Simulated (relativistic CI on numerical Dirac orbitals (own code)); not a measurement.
# Po LXXIV: sensitivity of the levels to the model

Base calculation: Dirac-Coulomb-Breit CI, orbitals from a KLI potential per configuration, model QED (radiative potential, 1s self-energy scaled to tabulated hydrogen-like ionisation energies), unscaled Slater integrals.

CI space (outside the closed core [Ne]): 3s, 3p, 3d, 4s, 4p, 4d, 4f, 5s, 5p, 5d, 5f, 5g, 6s, 6p, 6d, 7s, 7p. Levels of other configurations are missing.

The lowest level and the first level of each name with at least 55 % of one term (blank where a level has no safe partner in the second run):

| Level | Base (eV) | Shift (eV) |
| --- | --- | --- |
| 3s ²S1/2 | 0.00 | 0.00 |
| 3p ²P°1/2 | 196.27 | -6.72 |
| 3p ²P°3/2 | 883.24 | +0.41 |
| 3d ²D3/2 | 1101.63 | +2.41 |
| 3d ²D5/2 | 1253.60 | +6.22 |
| 4s ²S1/2 | 4443.24 | +5.98 |
| 4p ²P°1/2 | 4523.93 | +3.33 |
| 4p ²P°3/2 | 4805.38 | +6.02 |
| 4d ²D3/2 | 4888.16 | +7.05 |
| 4d ²D5/2 | 4953.80 | +8.49 |
| 4f ²F°5/2 | 4996.10 | +9.48 |
| 4f ²F°7/2 | 5025.10 | +9.69 |
| 5s ²S1/2 | 6414.56 | +7.92 |
| 5p ²P°1/2 | 6454.90 | +6.62 |
| 5p ²P°3/2 | 6596.30 | +7.91 |
| 5d ²D3/2 | 6636.77 | +8.47 |
| 5d ²D5/2 | 6670.59 | +9.16 |
| 5f ²F°5/2 | 6691.61 | +9.57 |
| 5f ²F°7/2 | 6706.53 | +9.71 |
| 5g ²G7/2 | 6709.41 | +9.75 |
| 5g ²G9/2 | 6718.24 | +9.75 |
| 6s ²S1/2 | 7456.32 | +8.73 |

At this charge energies of transitions that change n are usually good to better than 1 %, and those within a shell (Δn = 0) to a few per cent.

(1) One thing was changed in a second run, which moved the levels as shown. Which?
A. QED terms removed
B. configuration mixing switched off
C. Breit term removed
D. non-relativistic limit

Answers

(1) C. Breit term removed. The Breit term mainly narrows fine-structure intervals, so removing it widens them.

Cost: of two timed runs behind this, the shorter took 0.33 s of wall time and the longer 0.91 s, on one thread (processor not recorded).
